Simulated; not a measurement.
Rn+, configuration [Xe] 4f14 5d9.5 6s2 6p5 5f0.5 (fractional occupations, a model configuration).

Method: scalar-relativistic Kohn-Sham, PBE, spin-polarised, spherical densities, finite nucleus; open shells are filled with parallel spins first (spin-orbit coupling, left out, can overturn this in heavy ions); Fermi nuclear charge, rms radius 5.6915 fm; computed with a radial shooting solver on a logarithmic mesh with Libxc functionals.

Energy parts (eV):
part                       energy
total                  -640717.09
kinetic                 734174.36
electron-nucleus      -1605740.80
Hartree                 242246.02
exchange-correlation    -11396.68

Orbitals (lengths in bohr, moments of r in powers of bohr):
[
 {"orbital": "1s up", "occ.": "1", "eigenvalue (eV)": "-98568.20", "<r^4>": "2.784e-07"},
 {"orbital": "1s down", "occ.": "1", "eigenvalue (eV)": "-98568.18", "<r^4>": "2.784e-07"},
 {"orbital": "2s up", "occ.": "1", "eigenvalue (eV)": "-17964.39", "<r^4>": "0.00003936"},
 {"orbital": "2s down", "occ.": "1", "eigenvalue (eV)": "-17964.31", "<r^4>": "0.00003936"},
 {"orbital": "2p up", "occ.": "3", "eigenvalue (eV)": "-15242.35", "<r^4>": "0.00003376"},
 {"orbital": "2p down", "occ.": "3", "eigenvalue (eV)": "-15242.27", "<r^4>": "0.00003376"},
 {"orbital": "3s up", "occ.": "1", "eigenvalue (eV)": "-4418.247", "<r^4>": "0.001400"},
 {"orbital": "3s down", "occ.": "1", "eigenvalue (eV)": "-4418.201", "<r^4>": "0.001400"},
 {"orbital": "3p up", "occ.": "3", "eigenvalue (eV)": "-3648.111", "<r^4>": "0.001599"},
 {"orbital": "3p down", "occ.": "3", "eigenvalue (eV)": "-3648.060", "<r^4>": "0.001599"},
 {"orbital": "3d up", "occ.": "5", "eigenvalue (eV)": "-2908.476", "<r^4>": "0.001228"},
 {"orbital": "3d down", "occ.": "5", "eigenvalue (eV)": "-2908.404", "<r^4>": "0.001228"},
 {"orbital": "4s up", "occ.": "1", "eigenvalue (eV)": "-1065.568", "<r^4>": "0.02956"},
 {"orbital": "4s down", "occ.": "1", "eigenvalue (eV)": "-1065.473", "<r^4>": "0.02955"},
 {"orbital": "4p up", "occ.": "3", "eigenvalue (eV)": "-813.2733", "<r^4>": "0.04010"},
 {"orbital": "4p down", "occ.": "3", "eigenvalue (eV)": "-813.1823", "<r^4>": "0.04009"},
 {"orbital": "4d up", "occ.": "5", "eigenvalue (eV)": "-535.5587", "<r^4>": "0.05223"},
 {"orbital": "4d down", "occ.": "5", "eigenvalue (eV)": "-535.4538", "<r^4>": "0.05220"},
 {"orbital": "4f up", "occ.": "7", "eigenvalue (eV)": "-232.8770", "<r^4>": "0.07174"},
 {"orbital": "4f down", "occ.": "7", "eigenvalue (eV)": "-232.7554", "<r^4>": "0.07161"},
 {"orbital": "5s up", "occ.": "1", "eigenvalue (eV)": "-217.3461", "<r^4>": "0.6164"},
 {"orbital": "5s down", "occ.": "1", "eigenvalue (eV)": "-216.9051", "<r^4>": "0.6155"},
 {"orbital": "5p up", "occ.": "3", "eigenvalue (eV)": "-143.5041", "<r^4>": "1.042"},
 {"orbital": "5p down", "occ.": "3", "eigenvalue (eV)": "-143.0096", "<r^4>": "1.040"},
 {"orbital": "5d up", "occ.": "5", "eigenvalue (eV)": "-61.4785", "<r^4>": "2.663"},
 {"orbital": "5d down", "occ.": "4.5", "eigenvalue (eV)": "-60.9162", "<r^4>": "2.647"},
 {"orbital": "6s up", "occ.": "1", "eigenvalue (eV)": "-34.9957", "<r^4>": "19.34"},
 {"orbital": "6s down", "occ.": "1", "eigenvalue (eV)": "-34.2112", "<r^4>": "19.37"},
 {"orbital": "6p up", "occ.": "3", "eigenvalue (eV)": "-19.4434", "<r^4>": "50.21"},
 {"orbital": "6p down", "occ.": "2", "eigenvalue (eV)": "-18.6467", "<r^4>": "51.41"},
 {"orbital": "5f up", "occ.": "0.5", "eigenvalue (eV)": "-2.1337", "<r^4>": "11170"}
]

The highest occupied level is 5f up at -2.134 eV. The spin density at the nucleus is -7.951 e/bohr^3 (1s -0.735, 2s -0.822, 3s 0.260, 4s 1.239, 5s -4.398, 6s -3.495).

Run time: the calculation behind this needed 0.39 s on one thread (processor not recorded).
